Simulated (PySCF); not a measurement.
Species: C3H10N2O2Si3.
Atom-mapped SMILES: `[SiH3:1][O:2][SiH2:3][O:4][SiH2:5][n:6]1[cH:7][cH:8][n:9][cH:10]1` (hydrogens: H11, H12, H13 on Si1; H14, H15 on Si3; H16, H17 on Si5; H18 on C7; H19 on C8; H20 on C10)

The same species was optimised twice, with GFN2-xTB and with PBE0-D3(BJ)/def2-SVP (PySCF), and the same property calculations (PySCF, gas phase) were run on both structures.

```csv
coordinate,GFN2-xTB,PBE0-D3(BJ)/def2-SVP,change
O4–Si5 (Å),1.608,1.639,+0.031
Si1–O2 (Å),1.629,1.659,+0.030
Si3–O4 (Å),1.632,1.661,+0.029
O2–Si3 (Å),1.609,1.632,+0.023
Si5–N6 (Å),1.752,1.775,+0.023
C7–C8 (Å),1.359,1.372,+0.013
N6–C10 (Å),1.363,1.375,+0.012
N6–C7 (Å),1.374,1.384,+0.010
N9–C10 (Å),1.296,1.306,+0.010
C8–N9 (Å),1.365,1.369,+0.004
Si1–O2–Si3 (°),154.1,168.8,+14.7
Si3–O4–Si5 (°),148.6,150.1,+1.5
Si5–N6–C10 (°),128.8,127.4,-1.4
N6–C7–C8 (°),107.0,106.1,-0.9
Si5–N6–C7 (°),126.5,127.2,+0.7
C7–C8–N9 (°),109.7,110.4,+0.7
C7–N6–C10 (°),104.7,105.3,+0.6
O4–Si5–N6 (°),108.9,109.4,+0.5
O2–Si3–O4–Si5 (°),-9,3,+12
Si3–O4–Si5–N6 (°),-40,-24,+16
O4–Si5–N6–C7 (°),-39,-55,-16
```

Rotational constants: A = 1153, B = 689.1, C = 523.9 MHz (GFN2-xTB) against A = 1055, B = 755.5, C = 495.3 MHz (PBE0-D3(BJ)/def2-SVP). Point groups within 0.08 Å: C1 and C1. Atoms that the bonding makes alike are paired by their places after alignment.

On the GFN2-xTB structure: HOMO (eV) -6.88 [PBE0/pcSseg-1]; LUMO (eV) -0.01 [PBE0/pcSseg-1]; dipole (D) 2.62 [PBE0/pcSseg-1]; GIAO shielding of Si1 (ppm) 391.7 [PBE0/pcSseg-1]; GIAO shielding of O2 (ppm) 292.6 [PBE0/pcSseg-1]; GIAO shielding of Si3 (ppm) 393.7 [PBE0/pcSseg-1]; GIAO shielding of O4 (ppm) 259.7 [PBE0/pcSseg-1]; GIAO shielding of Si5 (ppm) 389.8 [PBE0/pcSseg-1]; GIAO shielding of N6 (ppm) 71.9 [PBE0/pcSseg-1]; GIAO shielding of C7 (ppm) 64.6 [PBE0/pcSseg-1]; GIAO shielding of C8 (ppm) 47.3 [PBE0/pcSseg-1].

Question: What do these properties become on the PBE0-D3(BJ)/def2-SVP structure?

Answer: 
| property | level | on GFN2-xTB | on PBE0-D3(BJ)/def2-SVP | change |
| --- | --- | --- | --- | --- |
| HOMO (eV) | PBE0/pcSseg-1 | -6.88 | -6.91 | -0.03 |
| LUMO (eV) | PBE0/pcSseg-1 | -0.01 | -0.11 | -0.10 |
| dipole (D) | PBE0/pcSseg-1 | 2.62 | 2.59 | -0.03 |
| energy, GFN2-xTB geometry as zero (kcal/mol) | PBE0/pcSseg-1 | 0.0 | -5.8 | -5.8 |
| GIAO shielding of Si1 (ppm) | PBE0/pcSseg-1 | 391.7 | 390.8 | -0.9 |
| GIAO shielding of O2 (ppm) | PBE0/pcSseg-1 | 292.6 | 291.6 | -1.0 |
| GIAO shielding of Si3 (ppm) | PBE0/pcSseg-1 | 393.7 | 396.4 | +2.7 |
| GIAO shielding of O4 (ppm) | PBE0/pcSseg-1 | 259.7 | 256.2 | -3.5 |
| GIAO shielding of Si5 (ppm) | PBE0/pcSseg-1 | 389.8 | 390.7 | +0.9 |
| GIAO shielding of N6 (ppm) | PBE0/pcSseg-1 | 71.9 | 62.2 | -9.7 |
| GIAO shielding of C7 (ppm) | PBE0/pcSseg-1 | 64.6 | 60.2 | -4.4 |
| GIAO shielding of C8 (ppm) | PBE0/pcSseg-1 | 47.3 | 43.7 | -3.6 |

The heavy atoms differ by 0.320 Å rms after alignment (one structure mirrored). Among bonds between heavy atoms Si1–O2 and O4–Si5 change most and about equally (+0.030 to +0.031 Å). Changes are differences of the printed values. Neither structure is proved a minimum here.

The values belong to the conformer `[SiH3:1][O:2][SiH2:3][O:4][SiH2:5][n:6]1[cH:7][cH:8][n:9][cH:10]1`: O2–Si3–O4–Si5 3°, Si3–O4–Si5–N6 -24°, O4–Si5–N6–C7 -55°.

Wall times with 20 atoms in the input: PBE0/pcSseg-1 NMR shielding (2 runs), 56 to 61 s each; PBE0-D3(BJ)/def2-SVP geometry optimisation, 8.2 min. They ran on one thread (processor not recorded). This isn't a like-for-like benchmark.
